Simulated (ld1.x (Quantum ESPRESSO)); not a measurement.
Building the ultrasoft potential for uranium (LDA (PZ), fully relativistic).

U (Z = 92), ultrasoft, made with ld1.x (Quantum ESPRESSO) 7.5 (LDA (PZ), fully relativistic). Core [Xe] 4f14 5d10, reference 5f2 6s2 6p6 6d2 7s2 7p0. Waves: 6s (bound): rcut 1.85, rcutus 2.05 bohr; 7s (bound): rcut 1.85, rcutus 2.05 bohr; 6p (bound): rcut 2.30, rcutus 2.75 bohr; 7p (bound, empty): rcut 2.30, rcutus 2.75 bohr; 6d (bound): rcut 2.85, rcutus 3.65 bohr; 6d channel at 0.8 Ry: rcut 2.85, rcutus 3.65 bohr; 5f (bound): rcut 1.35, rcutus 1.45 bohr; 5f channel at -0.15 Ry: rcut 1.35, rcutus 1.45 bohr. Local part: all-electron potential smoothed inside 2.60 bohr (lloc = -1). Core correction: a·sin(br)/r model core inside 1.25 bohr. Augmentation charge: PSQ, radius 0.95 bohr.

Open shells are filled in proportion to 2j + 1 (rel_dist='average').

What the tests gave:

* Configuration tests: test run stopped at test 1 of 7 (negative rho)
* Lowest eigenvalue of the overlap operator: -0.61 (d3/2 channel); it is negative, so in a basis up to 400 Ry S is not positive definite and the file is unfit for use
* Density cutoff estimated by the generator: 593 Ry

The ghost test of this file was not conclusive. Its overlap operator is not positive definite in a basis up to 400 Ry (lowest eigenvalue s -0.57, p1/2 -0.33, p3/2 -0.01, d3/2 -0.61, d5/2 -0.40), so the file is unfit for use: the generalised eigenproblem breaks down once the basis is large enough, and its test numbers describe a broken file.

Generation and tests took about 5 s on one core of a shared server CPU.
